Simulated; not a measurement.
Hs, configuration [Rn] 5f14 6d6 7s2 (the NIST ground configuration). All-electron calculation, scalar-relativistic Kohn-Sham, r2SCAN, spin-unpolarised, spherical densities, finite nucleus; meta-GGA in the generalised Kohn-Sham scheme; Fermi nuclear charge, rms radius 5.97 fm (estimated from 0.836 A^(1/3) + 0.57 fm); hard spherical wall at 2 bohr. Program: a radial shooting solver on a logarithmic mesh with Libxc functionals.

Local quantities along the radius. ELF = 1/(1 + alpha^2) is the electron localisation function; alpha = (tau - tau_W)/tau_unif compares the Pauli kinetic energy density with that of the uniform gas; r v_xc is r times the local exchange-correlation potential (hartree bohr, multiplicative part alone); -r V(r) is the screened charge that the Kohn-Sham potential presents (atomic units). tau is taken from the large components.

r (bohr)     ELF    alpha   r v_xc  -r V(r)
0.0006927  1.000  0.01428  -0.1903    107.5
0.000902   1.000  0.01708  -0.2169    107.3
0.001175   1.000  0.02101  -0.2491    107.1
0.001529   0.999  0.02675  -0.2872    106.8
0.002008   0.999  0.03589  -0.3325    106.3
0.002614   0.997  0.05039  -0.3821    105.8
0.003404   0.994  0.07557  -0.4368    105.2
0.004432   0.985   0.1227  -0.4966    104.4
0.005771   0.955   0.2177  -0.5624    103.3
0.007575   0.846   0.4264  -0.6197    102.0
0.009864   0.595   0.8247  -0.5718    100.3
0.01284    0.366    1.316  -0.5634    98.27
0.01673    0.363    1.326  -0.6881    95.89
0.02178    0.564   0.8801  -0.8454    92.99
0.02859    0.738   0.5957   -1.007    89.37
0.03722    0.712   0.6362   -1.078    85.14
0.04847    0.465    1.072   -1.020    80.12
0.06311    0.360    1.332   -1.002    74.39
0.08284    0.608   0.8027   -1.408    68.06
0.1079     0.680   0.6857   -1.537    61.05
0.1405     0.396    1.234   -1.333    53.34
0.1829     0.433    1.143   -1.538    45.62
0.2382     0.700   0.6544   -1.888    37.93
0.3126     0.529   0.9431   -1.617    30.05
0.407      0.308    1.498   -1.303    22.94
0.53       0.609   0.8006   -1.795    16.92
0.6901     0.562   0.8835   -1.728    11.20
0.8987     0.445    1.116   -1.597    6.637
1.18       0.533   0.9359   -1.662    3.457
1.536      0.718   0.6261   -1.704    1.919

On this mesh the ELF has minima near r = 0.015, 0.063, 0.16, 0.41, 0.90 bohr, which separate the shells, and maxima near 0.032 (0.75), 0.094 (0.69), 0.24 (0.70), 0.61 (0.62), 1.5 (0.72).

Timing: the calculation behind this took 0.18 s (wall time) on one thread (processor not recorded).
